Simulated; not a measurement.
Question: Coulomb parameter of the 3d shell of the manganese ion Mn2+ in the model configuration [Ar] 3d4 4s1, as a second difference U = [E(n + 1) + E(n - 1) - 2 E(n)] / (1)^2 with all orbitals relaxed. "Bare": the charge of the atom changes with n. "Screened": the 4s shell takes up the change at fixed total charge, which measures U(3d,3d) + U(4s,4s) - 2 U(3d,4s). Calculated with a radial shooting solver on a logarithmic mesh with Libxc functionals: Dirac Kohn-Sham, PBE, spin-unpolarised, spherical densities, point nucleus; open shells are shared between the two j in proportion to 2j + 1. Estimate both.

Answer: U(bare) = 16.785 eV, U(screened by 4s) = 4.135 eV.

Timing: 5 timed runs behind this took 0.08 to 0.09 s of wall time each (median 0.08 s), on one thread (processor not recorded).
